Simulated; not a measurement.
Fm96+, configuration [He] 2s2.

Calculated with a radial shooting solver on a logarithmic mesh with Libxc functionals: scalar-relativistic Kohn-Sham, SCAN, spin-polarised, spherical densities, finite nucleus; meta-GGA in the generalised Kohn-Sham scheme; Fermi nuclear charge, rms radius 5.89 fm (estimated from 0.836 A^(1/3) + 0.57 fm).

Energy parts (eV):
| part | energy |
|---|---|
| total | -400891.95 |
| kinetic | 568921.04 |
| electron-nucleus | -975226.31 |
| Hartree | 8336.62 |
| exchange-correlation | -2923.31 |

Orbitals (lengths in bohr, moments of r in powers of bohr):
| orbital | occ. | eigenvalue (eV) | <r^2> |
|---|---|---|---|
| 1s | 2 | -156863.2 | 0.0002033 |
| 2s | 2 | -39924.81 | 0.002832 |

The highest occupied level is 2s at -39925 eV. Summed over all electrons, <r^2> = 0.006071 bohr^2, which gives a Langevin (diamagnetic) susceptibility term of -0.00481 x 10^-6 cm^3/mol. For comparison, the ionisation energy in NIST's Atomic Spectra Database is 40000 eV (theoretical). In exact Kohn-Sham theory the highest level is minus the ionisation energy, but local and semilocal functionals leave it too shallow, through self-interaction and a potential that decays too fast; potentials with the right tail come closer. The electron density at the nucleus is 1.326e+07 e/bohr^3 (large components only).

Beside tabulated values, note that scalar-relativistic runs lack spin-orbit coupling.

Time and hardware: the run behind this needed 0.09 s of wall time on one thread (processor not recorded).
